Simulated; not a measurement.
Reactions of C₂H₅FGe, SMILES `FC=[CH][GeH3]`.

Program: an electronic-structure code. Geometries: PBE0-D4/def2-TZVP. ΔE: electronic, gas phase. CBS: MP2 limit from def2 TZ/QZ plus the TZ coupled-cluster correction, frozen cores. This one scheme is used for every species. Double bonds are as drawn, so ΔE can hold a change between cis and trans. DFT in def2-TZVPP. Elements past krypton have def2 core potentials. For Ge, In outer-core shells are correlated without core-valence functions, which leaves a few kJ/mol of doubt a bond. Scalar relativity is left out up to krypton. One conformer a species, not always the lowest.

```
                                                                       reaction  CCSD/CBS(def2) (kcal/mol)  B2PLYP (kcal/mol)  CCSD(T)/CBS(def2) (kcal/mol)
                                     `F/C=[CH]/[GeH3]` + H–F → `F/C=C/F` + GeH₄                       23.9               20.6                          24.4
                      `F/C=[CH]/[GeH3]` + `FCCCl` → `FC[CH](Cl)[GeH3]` + `C=CF`                        3.5                4.2                           3.1
                         `F/C=[CH]/[GeH3]` + `CC#CO` → `CC#C[O][GeH3]` + `C=CF`                      -10.2              -11.7                         -10.0
                           `F/C=[CH]/[GeH3]` + `BNC` → `B[N](C)[GeH3]` + `C=CF`                       -1.2               -0.8                          -1.3
                    `F/C=[CH]/[GeH3]` + `NC(=O)S` → `O=C(S)[NH][GeH3]` + `C=CF`                       -7.9               -8.0                          -7.9
                    `F/C=[CH]/[GeH3]` + `CC(C)N` → `C[CH](C)[GeH3]` + `N/C=C\F`                        1.1                0.8                           0.9
                       `F/C=[CH]/[GeH3]` + `N=CBO` → `OB/C=[N]/[GeH3]` + `C=CF`                        1.9                0.9                           2.1
                     `F/C=[CH]/[GeH3]` + `C=C(N)O` → `C=C(N)[O][GeH3]` + `C=CF`                       -6.8               -7.4                          -6.8
`F/C=[CH]/[GeH3]` + `C=[CH][In]([F])[Cl]` → `[F][In]([Cl])[GeH3]` + `C=C/C=C\F`                      -17.7              -19.2                         -17.4
```

Largest T1 diagnostic: 0.015, for `NC(=O)S`.

Wall times of runs on species here (2 to 14 atoms): PBE0-D4/def2-TZVPP single point (23 runs), 0.15 to 10 s each on 2 to 4 threads; PBE0-D4/def2-TZVP relaxation (23 runs), 0.76 to 56 s each on 2 to 4 threads, plus one NVIDIA H100 GPU for 2 of the runs; CCSD(T)/def2-TZVPP single point (23 runs), 0.25 s to 7.1 min each on 2 to 4 threads, plus one NVIDIA H100 GPU for 4 of the runs; PBE0-D4/def2-TZVP vibrational analysis (16 runs), 1.2 s to 12 min each on 2 to 4 threads, plus one NVIDIA H100 GPU for one of the runs. They ran on various AMD EPYC, Arm Neoverse and Intel Xeon processors (where recorded). Some hosts and some GPUs were shared with other jobs. The program was a development build.
